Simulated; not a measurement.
Born–Oppenheimer molecular dynamics of ClH5OSi2 (9 atoms, charge 0, multiplicity 1). It starts at the highest image of a converged band. Of that band: The profile has 2 maxima (images 3, 6) with wells between them (image 5): this band takes more than one step, which may be the mechanism or a detour left from its start path. Neighbouring images differ by up to 3.3 eV, so the band resolves the path poorly. A vibrational analysis at the climbing image gives one clearly imaginary mode, 1370i cm⁻¹: a first-order saddle point.

Method: RKS r2SCAN-D4/def2-SVP.

| Quantity | Value |
| --- | --- |
| ensemble | NVE (velocity Verlet) |
| time step | 0.5 fs |
| steps asked | 154 |
| starting velocities drawn for | 100 K |
| seed | 12098 |

Frames 1 fs apart, positions in Å, forces in eV/Å.

Velocities at 10.0 fs (Å/ps):

```
Si 1.58 0.55 -0.16
O -4.42 0.41 -0.62
Si -2.63 -3.11 -0.54
Cl 1.50 0.60 -0.36
H -1.12 -6.53 6.97
H 6.01 -6.58 2.51
H 2.07 5.48 2.73
H 27.89 45.20 28.29
H 11.72 6.34 1.71
```

```xyz
9
Properties=species:S:1:pos:R:3:forces:R:3 time_fs=10.0 energy_less_start_eV=-0.170 T=288
Si 0.376 1.371 0.248 -0.10 1.15 0.47
O 0.022 -0.234 0.660 0.66 -0.18 0.11
Si -0.727 -1.709 -0.267 -1.46 -1.24 -0.58
Cl 0.848 -3.069 -0.477 0.48 0.04 -0.23
H 1.049 1.300 -1.043 0.31 -0.07 -0.37
H 1.223 1.902 1.367 -0.11 0.02 -0.28
H -0.900 2.153 0.131 0.18 -0.18 0.07
H -0.756 -0.553 1.194 -0.37 0.45 0.95
H -0.826 -1.007 -1.613 0.42 0.02 -0.13
9
Properties=species:S:1:pos:R:3:forces:R:3 time_fs=11.0 energy_less_start_eV=-0.222 T=345
Si 0.378 1.371 0.248 -0.10 1.18 0.52
O 0.018 -0.233 0.659 0.83 -0.10 -0.06
Si -0.729 -1.713 -0.268 -1.56 -1.23 -0.56
Cl 0.849 -3.068 -0.477 0.52 0.03 -0.24
H 1.050 1.294 -1.038 0.34 -0.07 -0.45
H 1.228 1.896 1.368 -0.12 0.02 -0.28
H -0.897 2.158 0.134 0.20 -0.19 0.07
H -0.730 -0.506 1.227 -0.55 0.34 1.12
H -0.812 -1.001 -1.612 0.44 0.02 -0.13
9
Properties=species:S:1:pos:R:3:forces:R:3 time_fs=12.0 energy_less_start_eV=-0.293 T=424
Si 0.379 1.373 0.248 -0.02 1.13 0.42
O 0.014 -0.233 0.659 0.63 -0.13 0.07
Si -0.733 -1.716 -0.269 -1.63 -1.14 -0.51
Cl 0.851 -3.067 -0.478 0.56 0.03 -0.23
H 1.053 1.286 -1.037 0.33 -0.06 -0.42
H 1.232 1.889 1.367 -0.11 0.04 -0.25
H -0.892 2.160 0.137 0.17 -0.17 0.06
H -0.709 -0.456 1.271 -0.37 0.29 0.96
H -0.794 -0.994 -1.612 0.44 0.02 -0.10
9
Properties=species:S:1:pos:R:3:forces:R:3 time_fs=13.0 energy_less_start_eV=-0.371 T=509
Si 0.381 1.374 0.249 0.12 1.02 0.19
O 0.011 -0.233 0.658 0.07 -0.21 0.58
Si -0.737 -1.720 -0.270 -1.65 -1.01 -0.47
Cl 0.853 -3.067 -0.478 0.59 0.02 -0.21
H 1.060 1.278 -1.040 0.26 -0.03 -0.31
H 1.236 1.883 1.363 -0.07 0.08 -0.18
H -0.886 2.162 0.142 0.10 -0.13 0.05
H -0.692 -0.402 1.323 0.16 0.26 0.40
H -0.772 -0.987 -1.613 0.43 0.00 -0.05
9
Properties=species:S:1:pos:R:3:forces:R:3 time_fs=14.0 energy_less_start_eV=-0.425 T=569
Si 0.382 1.376 0.249 0.30 0.84 -0.14
O 0.007 -0.233 0.658 -0.56 -0.18 1.31
Si -0.741 -1.725 -0.271 -1.65 -0.88 -0.46
Cl 0.855 -3.066 -0.479 0.60 0.02 -0.19
H 1.069 1.269 -1.046 0.15 0.01 -0.14
H 1.238 1.878 1.357 -0.01 0.12 -0.08
H -0.878 2.162 0.146 0.02 -0.06 0.03
H -0.673 -0.346 1.380 0.76 0.16 -0.35
H -0.746 -0.980 -1.615 0.40 -0.02 0.01
9
Properties=species:S:1:pos:R:3:forces:R:3 time_fs=15.0 energy_less_start_eV=-0.451 T=598
Si 0.384 1.378 0.249 0.49 0.63 -0.49
O 0.004 -0.233 0.659 -0.98 -0.02 1.96
Si -0.746 -1.730 -0.272 -1.63 -0.76 -0.48
Cl 0.857 -3.066 -0.479 0.61 0.01 -0.15
H 1.080 1.261 -1.053 0.03 0.05 0.05
H 1.241 1.874 1.351 0.05 0.15 0.02
H -0.871 2.161 0.151 -0.08 0.01 0.01
H -0.646 -0.289 1.433 1.15 -0.05 -1.01
H -0.716 -0.974 -1.616 0.37 -0.05 0.08
9
Properties=species:S:1:pos:R:3:forces:R:3 time_fs=16.0 energy_less_start_eV=-0.466 T=615
Si 0.386 1.381 0.249 0.66 0.41 -0.83
O -0.001 -0.233 0.660 -1.07 0.26 2.31
Si -0.752 -1.735 -0.274 -1.57 -0.65 -0.52
Cl 0.859 -3.065 -0.480 0.60 0.01 -0.12
H 1.091 1.253 -1.060 -0.08 0.10 0.23
H 1.244 1.872 1.345 0.11 0.18 0.11
H -0.864 2.160 0.157 -0.17 0.08 0.00
H -0.610 -0.232 1.476 1.21 -0.33 -1.35
H -0.682 -0.968 -1.617 0.32 -0.07 0.16
9
Properties=species:S:1:pos:R:3:forces:R:3 time_fs=17.0 energy_less_start_eV=-0.487 T=638
Si 0.388 1.383 0.249 0.78 0.21 -1.10
O -0.005 -0.233 0.663 -0.84 0.56 2.26
Si -0.758 -1.740 -0.276 -1.48 -0.54 -0.56
Cl 0.862 -3.064 -0.481 0.59 0.00 -0.07
H 1.101 1.246 -1.065 -0.17 0.15 0.36
H 1.248 1.871 1.340 0.14 0.20 0.18
H -0.859 2.161 0.162 -0.23 0.13 -0.02
H -0.561 -0.179 1.507 0.96 -0.62 -1.28
H -0.645 -0.962 -1.616 0.26 -0.08 0.24
9
Properties=species:S:1:pos:R:3:forces:R:3 time_fs=18.0 energy_less_start_eV=-0.509 T=662
Si 0.390 1.386 0.248 0.85 0.06 -1.27
O -0.011 -0.232 0.668 -0.36 0.81 1.77
Si -0.765 -1.746 -0.277 -1.36 -0.45 -0.61
Cl 0.865 -3.064 -0.482 0.56 0.00 -0.03
H 1.109 1.241 -1.067 -0.22 0.18 0.41
H 1.253 1.872 1.337 0.14 0.19 0.21
H -0.856 2.162 0.167 -0.25 0.15 -0.03
H -0.504 -0.131 1.526 0.46 -0.85 -0.76
H -0.606 -0.957 -1.613 0.18 -0.09 0.30
9
Properties=species:S:1:pos:R:3:forces:R:3 time_fs=19.0 energy_less_start_eV=-0.513 T=666
Si 0.393 1.388 0.247 0.84 -0.03 -1.32
O -0.016 -0.231 0.673 0.20 0.96 0.94
Si -0.772 -1.751 -0.279 -1.21 -0.36 -0.64
Cl 0.867 -3.063 -0.482 0.52 -0.01 0.02
H 1.116 1.237 -1.064 -0.23 0.21 0.40
H 1.260 1.875 1.335 0.11 0.16 0.19
H -0.856 2.165 0.172 -0.21 0.15 -0.04
H -0.442 -0.091 1.538 -0.11 -0.98 0.10
H -0.565 -0.954 -1.607 0.10 -0.10 0.35
9
Properties=species:S:1:pos:R:3:forces:R:3 time_fs=20.0 energy_less_start_eV=-0.497 T=649
Si 0.396 1.391 0.246 0.74 -0.07 -1.24
O -0.022 -0.230 0.680 0.63 1.03 0.15
Si -0.780 -1.757 -0.282 -1.04 -0.28 -0.65
Cl 0.870 -3.062 -0.483 0.47 -0.01 0.07
H 1.120 1.235 -1.058 -0.20 0.22 0.31
H 1.267 1.879 1.336 0.05 0.12 0.14
H -0.857 2.170 0.176 -0.13 0.12 -0.05
H -0.381 -0.061 1.551 -0.54 -1.02 0.91
H -0.523 -0.951 -1.598 0.01 -0.09 0.37
9
Properties=species:S:1:pos:R:3:forces:R:3 time_fs=21.0 energy_less_start_eV=-0.485 T=636
Si 0.399 1.393 0.244 0.57 -0.08 -1.04
O -0.027 -0.228 0.686 0.75 1.11 -0.10
Si -0.788 -1.763 -0.284 -0.85 -0.21 -0.65
Cl 0.873 -3.062 -0.484 0.42 -0.03 0.12
H 1.122 1.236 -1.048 -0.13 0.21 0.15
H 1.276 1.885 1.338 -0.02 0.07 0.06
H -0.859 2.175 0.180 -0.02 0.07 -0.06
H -0.325 -0.040 1.573 -0.63 -1.07 1.16
H -0.481 -0.949 -1.585 -0.09 -0.08 0.36
```

Of the whole run (77 fs, mean temperature of the second half 459 K): The conserved energy stayed within 0.078 meV per atom of its start (net change -0.0032 meV per atom), so the integration is sound. The kinetic energy rose, since the run started high on the potential surface and went downhill. It ends in pieces (ClHSi + H4OSi), so much of that is their flight and rotation, not heat. A run of 0.077 ps of so small a system gives no equilibrium averages. The orbitals stay closed-shell, which can raise the energy where a bond breaks towards radicals; this wasn't checked here.

Time of the run: 7.1 min on 2 threads of AMD EPYC 7R43 64-Core Processor (Zen 3) (shared host), peak memory 0.16 GiB.
